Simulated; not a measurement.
A basis-limit estimate, worked out

An elementary step of CH10OSi2, closed shell (Si₂H₆ ([SiH3][SiH3]) + CH₄O ([CH3][OH]) → CH₈OSi₂ ([CH3][O][SiH2][SiH3]) + H₂; bonds formed: Si1–O7, H2–H6; bonds broken: Si1–H2, H6–O7). “Start” is the structure reached by relaxing down from the saddle towards the reactants; PBE0-D4/def2-TZVP structures. The saddle:

```csv
atom,x (Å),y (Å),z (Å)
Si1,-0.3666,-0.8580,0.5765
H2,1.1187,-0.2512,1.4017
H3,-1.2502,-1.3117,-0.5633
H4,-0.4355,-1.9956,1.5287
Si5,-1.3181,1.1355,1.3287
H6,1.5148,-0.3899,0.3079
O7,1.0616,-0.8427,-0.5960
C8,1.0472,-0.1927,-1.8681
H9,-0.6920,2.2521,0.5601
H10,-2.7920,1.2242,1.1243
H11,-1.0098,1.3443,2.7687
H12,0.1626,-0.5254,-2.4102
H13,1.9440,-0.4812,-2.4146
H14,1.0154,0.8923,-1.7442
```

Basis: def2-TZVPP and def2-QZVPP; cores frozen in the correlated methods.

Energies in eV:

| quantity | saddle | start |
| --- | --- | --- |
| Hartree–Fock, triple zeta (X = 3) | -18949.35955 | -18951.62596 |
| Hartree–Fock, quadruple zeta (X = 4) | -18950.01499 | -18952.27096 |
| MP2 correlation, X = 3 | -19.66033 | -18.99321 |
| MP2 correlation, X = 4 | -21.04629 | -20.36540 |
| CCSD(T) correlation, X = 3 | -22.11375 | -21.52493 |

Q: Work out the barrier at the basis limit: extrapolate Hartree–Fock as E(X) = E∞ + A exp(−7.88 √X) and the MP2 correlation as E(X) = E∞ + B X^−2.97 (the exponents that Neese and Valeev fitted for def2-TZVPP and QZVPP), then add CCSD(T) − MP2 in triple zeta.

A: Each step is linear, so take the differences first (saddle − start): Hartree–Fock 2.26641 (X = 3) and 2.25597 (X = 4); MP2 correlation -0.66712 and -0.68089; CCSD(T) correlation -0.58882.
Two points give E∞ = E(4) + w [E(4) − E(3)], with w = 1/(exp(7.88 (2 − √3)) − 1) = 0.1377 for Hartree–Fock and w = 1/((4/3)^2.97 − 1) = 0.7407 for the correlation.
Hartree–Fock: 2.25597 + 0.1377 × (-0.01044) = 2.2545 eV.
MP2 correlation: -0.68089 + 0.7407 × (-0.01377) = -0.6911 eV.
CCSD(T) − MP2: -0.58882 − (-0.66712) = 0.0783 eV.
Sum: 2.2545 + (-0.6911) + 0.0783 = 1.6417 eV, or 37.86 kcal/mol. Plain CCSD(T) in triple zeta gives 1.6776 eV, so the larger basis shifts the result by -0.0359 eV.

No T1 diagnostic of these runs exceeds 0.014.

Labels in which every atom is bracketed show which atoms are joined, not bond orders.

For scale, one of the runs: CCSD(T)/def2-TZVPP, 286 basis functions, launched by `dft run in.yaml --threads 8 --pin off --events-out ev --progress --plain --max-ram 19148MiB`. Time: 120 s of wall clock on 8 CPU threads of an Arm Neoverse V1; the host was shared. Peak host memory: 8.3 GiB.
